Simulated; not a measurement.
Rg, configuration [Rn] 5f14 6d10 7s1 (a chosen configuration; the ground configuration is not known).

All-electron calculation, Dirac Kohn-Sham, LDA (Slater exchange, Perdew-Wang correlation), spin-unpolarised, spherical densities, finite nucleus; Fermi nuclear charge, rms radius 6.05 fm (estimated from 0.836 A^(1/3) + 0.57 fm). Program: a radial shooting solver on a logarithmic mesh with Libxc functionals.

Energy parts (Ry):
| part | energy |
|---|---|
| total | -92350.3728 |
| kinetic | 130383.5808 |
| electron-nucleus | -254492.5612 |
| Hartree | 33094.5444 |
| exchange-correlation | -1335.9368 |

Orbitals (lengths in bohr, moments of r in powers of bohr; r(max) is where P^2 peaks):
orbital  occ.  eigenvalue (Ry)    r(max)      <r>       <r^4>
1s1/2       2        -13713.37  0.005418  0.01000   6.641e-08
2s1/2       2        -2773.076   0.03528  0.04102   8.010e-06
2p1/2       2        -2703.251   0.02312  0.03188   4.179e-06
2p3/2       4        -1947.130   0.03496  0.04509  0.00001223
3s1/2       2        -740.3331    0.1015   0.1086   0.0002884
3p1/2       2        -705.6143   0.09226   0.1004   0.0002323
3p3/2       4        -523.2804    0.1152   0.1239   0.0005031
3d3/2       4        -468.0077   0.08711   0.1056   0.0003031
3d5/2       6        -436.4498   0.09276   0.1121   0.0003689
4s1/2       2        -209.6730    0.2247   0.2331    0.005435
4p1/2       2        -192.6324    0.2188   0.2285    0.005229
4p3/2       4        -140.8941    0.2610   0.2717     0.01018
4d3/2       4        -114.1260    0.2470   0.2631    0.009671
4d5/2       6        -105.6820    0.2579   0.2747     0.01136
4f5/2       6        -70.49844    0.2109   0.2540    0.009375
4f7/2       8        -68.02395    0.2155   0.2594     0.01010
5s1/2       2        -53.44234    0.4481   0.4619     0.07936
5p1/2       2        -45.84066    0.4521   0.4695     0.08675
5p3/2       4        -31.08740    0.5320   0.5553      0.1689
5d3/2       4        -19.96229    0.5507   0.5888      0.2267
5d5/2       6        -17.86349    0.5736   0.6148      0.2696
6s1/2       2         -9.20293    0.8942   0.9540       1.448
6p1/2       2         -6.51336    0.9403    1.022       1.973
5f5/2       6         -4.82781    0.6214   0.7235      0.6330
5f7/2       8         -4.39875    0.6343   0.7414      0.7037
6p3/2       4         -3.56020     1.139    1.266       4.792
7s1/2       1         -0.63708     2.161    2.572       90.78
6d3/2       4         -0.61981     1.395    1.760       24.74
6d5/2       6         -0.41778     1.492    1.943       40.09
7p1/2       0         -0.19047     2.691    3.470       368.4
7p3/2       0         -0.04818     3.868    5.252        2390

The highest occupied level is 6d5/2 at -5.684 eV. Summed over all electrons, <r^2> = 78.75 bohr^2, which gives a Langevin (diamagnetic) susceptibility term of -62.4 x 10^-6 cm^3/mol.

Timing: the run behind this took 0.2 s of wall time on one thread (processor not recorded).
